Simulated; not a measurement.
Program: an electronic-structure code.

Input:

```yaml
crystal:
  periodic: [false, false, false]
  atoms:
    - { symbol: W, position_ang: [0.289465, 0.0, -0.289465] }
    - { symbol: H, position_ang: [-0.125674, 0.0, 1.325056] }
    - { symbol: Cl, position_ang: [2.39911, 0.0, 0.667334] }
    - { symbol: Cl, position_ang: [0.049744, 2.244572, -0.049744] }
    - { symbol: H, position_ang: [-1.325056, 0.0, 0.125674] }
    - { symbol: Cl, position_ang: [0.049744, -2.244572, -0.049744] }
    - { symbol: Cl, position_ang: [-0.667334, 0.0, -2.39911] }
basis:
  gaussian: { orbitals: def2-SVP }
hamiltonian:
  xc: r2scanh
md:
  timestep: 0.25
  n_steps: 25
  ensemble: nve
  temperature: 300.0
  initial_velocities: maxwell_boltzmann
  seed: 261522
  masses: [{ species: H, mass: 2.014 }]
  dt: 0.5
```

Run as:

```bash
$ dft run input.yaml --threads 4 --pin off --max-ram 5120MiB --backend cpu --events-out ev --progress --plain --runs-dir out
```

Problem. Does this input run?

Solution. The program refused the input.

```
Error: YAML parse error: error: line 23 column 3: unknown field `dt`, expected one of timestep, n_steps, ensemble, temperature, temperature_schedule, friction, pressure, stress_2d, fix_cell, beads, quantum_up_to, nose_hoover, initial_velocities, initial_site_velocities, seed, constraints, density_extrapolation, masses
  --> <input>:23:3
   |
21 |   seed: 261522
22 |   masses: [{ species: H, mass: 2.014 }]
23 |   dt: 0.5
   |   ^ unknown field `dt`, expected one of timestep, n_steps, ensemble, temperature, temperature_schedule, friction, pressure, stress_2d, fix_cell, beads, quantum_up_to, nose_hoover, initial_velocities, initial_site_velocities, seed, constraints, density_extrapolation, masses
```

Timing: the r2SCANh/def2-SVP dynamics run behind this (7 atoms in its input) lasted 0.02 s of wall time on 4 threads of Arm Neoverse V2. The host was shared with other jobs. The program was a development build.
